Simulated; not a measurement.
Question: The hassium ion Hs+, [Rn] 5f14 6d5 7s2. Calculated with a radial shooting solver on a logarithmic mesh with Libxc functionals: non-relativistic Kohn-Sham, exchange-only B88, spin-polarised, spherical densities, point nucleus. Every spin shell is full or empty, so the densities are truly spherical. Functionals are evaluated on that one density, not self-consistently. Rank these exchange functionals by their error against the exact value of the orbitals, and give that value: LDA, B88, PBE, PW86, SOGGA, G96, EV93, SCAN, r2SCAN, MS2, Tao-Mo, MVS.

Answer: Exact: -561.065 hartree. From best to worst, with 100 (|E| - |E exact|)/|E exact| (equal figures are ties): MVS +0.01, SCAN -0.04, B88 +0.04, r2SCAN -0.26, PBE -0.34, G96 +0.47, PW86 -0.49, EV93 -0.59, MS2 -0.69, Tao-Mo -0.83, SOGGA -1.60, LDA -3.32.

Cost: the run behind this took 0.69 s on one thread (processor not recorded).
